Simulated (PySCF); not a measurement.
# How the electrostatic solvation energy scales with the dielectric constant

System: H5BClNO2 (SMILES N.OB(O)Cl), singlet, at the geometry of the source list. Level: PySCF with HF/6-31G. Sums are taken with unrounded values, so a last digit can differ.

IEF-PCM at a fixed geometry gives E(solvent) - E(gas) = -21.86 kcal/mol in water (ε = 78.3553). Other solvents: acetonitrile (ε = 35.688), toluene (ε = 2.3741), n-hexane (ε = 1.8819).

### Question
Estimate the other solvents by scaling with f(ε) = (ε - 1)/(2ε + 1) (Onsager, for a dipole).

### Answer
f = 0.4905 for water; each estimate is -21.86 × f(ε)/0.4905.
| solvent | f(ε) | estimate (kcal/mol) | IEF-PCM run (kcal/mol) |
|---|---|---|---|
| acetonitrile | 0.4793 | -21.36 | -21.30 |
| toluene | 0.2390 | -10.65 | -10.13 |
| n-hexane | 0.1851 | -8.25 | -7.78 |
The scaling leaves out higher multipoles, the cavity's shape and the solute's polarisation. Cavity and dispersion terms are in neither column.
